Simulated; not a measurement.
Reaction (formal exchange of groups at the Sn–S bond): `C[O][Sn]([CH3])([F])[S]C` + `C[SiH](C)C` → `C[O][Sn]([CH3])([F])[Si](C)(C)C` + CH₃SH

Computed with an electronic-structure code on PBE0-D4/def2-TZVP structures; ΔE is electronic, products minus reactants. CBS: MP2 limit from def2 TZ/QZ plus the TZ coupled-cluster correction, frozen cores. This one scheme is used for every species. Elements past krypton have def2 core potentials. For Sn outer-core shells are correlated without core-valence functions, which leaves a few kJ/mol of doubt a bond. One conformer a species, not always the lowest.

```tsv
species	HF/def2-TZVPP energy (Eh)
`C[O][Sn]([CH3])([F])[S]C`	-904.23163
`C[SiH](C)C`	-408.44711
`C[O][Sn]([CH3])([F])[Si](C)(C)C`	-874.90946
CH₃SH	-437.75225
```

Problem. Work out ΔE.

Solution. ΔE = (-874.90946) + (-437.75225) − (-904.23163) − (-408.44711) = 0.01703 Eh = +44.7 kJ/mol. CCSD(T)/CBS gives +30.8 kJ/mol.

Largest T1 diagnostic among the species: 0.013.

Leaving LDA and LC-ωPBE aside and taking each functional with its dispersion term where it has one, the values, not all of them listed here, spread over 14.0 kJ/mol, from PBE-D4 to B97M-V. LDA lies −4.5 kJ/mol from PBE without D4. The D4 term adds −5.0 kJ/mol with B3LYP and −3.7 kJ/mol with PBE0; it sums over pairs of atoms, weighted by their polarisabilities, and B3LYP, whose exchange is more repulsive, gets the larger term. From BLYP to BHLYP (50 % exact exchange), in def2-TZVPP and without D4, ΔE moves by +5.9 kJ/mol.

B3LYP here is the variant with VWN-RPA as its local correlation; programs differ in this.

Wall times of runs on species here (6 to 24 atoms): LC-wPBE/def2-TZVPP single point (3 runs), 0.4 to 7.5 s each on 3 to 6 threads, plus one NVIDIA H100 GPU for 2 of the runs; PBE0-D4/def2-TZVP vibrational analysis (3 runs), 7.5 s to 4.2 min each on 3 to 4 threads, plus one NVIDIA H100 GPU for one of the runs. The processor was Intel Xeon 6975P-C (where recorded). Some hosts and some GPUs were shared, so the times are rough. The program was a development build.
